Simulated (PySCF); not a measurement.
C6H3Cl, SMILES C#C/C(Cl)=C\C#C. Heavy atoms are numbered as in [CH:1]#[C:2]/[CH:3]=[C:4](/[Cl:5])[C:6]#[CH:7]. Hydrogens are named by the atom that carries them.

Coordinates come from a PBE0-D3(BJ)/def2-SVP optimisation. The structure was generated by enumeration; whether it is a known compound was not checked.

Computed with PySCF with PBE/def2-TZVP.

ESP charges are fitted to the potential on shells at 1.4 to 2.0 van der Waals radii. Atomic charges (e), one atom of each kind:

| atom | IAO | Löwdin | Mulliken | ESP fit | meta-Löwdin |
|---|---|---|---|---|---|
| C1 (CH) | -0.21 | -0.06 | -0.12 | -0.48 | -0.19 |
| C2 | -0.02 | -0.09 | 0.06 | 0.15 | -0.02 |
| C3 (CH) | -0.16 | -0.14 | -0.33 | -0.13 | -0.13 |
| C4 | -0.01 | -0.44 | 0.02 | -0.03 | 0.02 |
| Cl5 | 0.01 | 0.44 | -0.08 | -0.04 | -0.01 |
| C6 | -0.02 | -0.09 | 0.08 | 0.20 | -0.03 |
| C7 (CH) | -0.19 | -0.04 | -0.11 | -0.48 | -0.16 |
| H on C1 | 0.21 | 0.13 | 0.17 | 0.32 | 0.18 |
| H on C3 | 0.19 | 0.17 | 0.13 | 0.16 | 0.15 |
| H on C7 | 0.21 | 0.13 | 0.17 | 0.33 | 0.18 |

Give the Mayer and Wiberg (Löwdin basis) orders of the bonds. (An estimate is asked for; the answer gives what the named calculation found.)


```
bond    Mayer  Wiberg
------  -----  ------
C1–C2    2.58    2.84
C2–C3    1.34    1.39
C3–C4    1.60    1.76
C4–Cl5   1.00    1.65
C4–C6    1.25    1.35
C6–C7    2.58    2.84
```
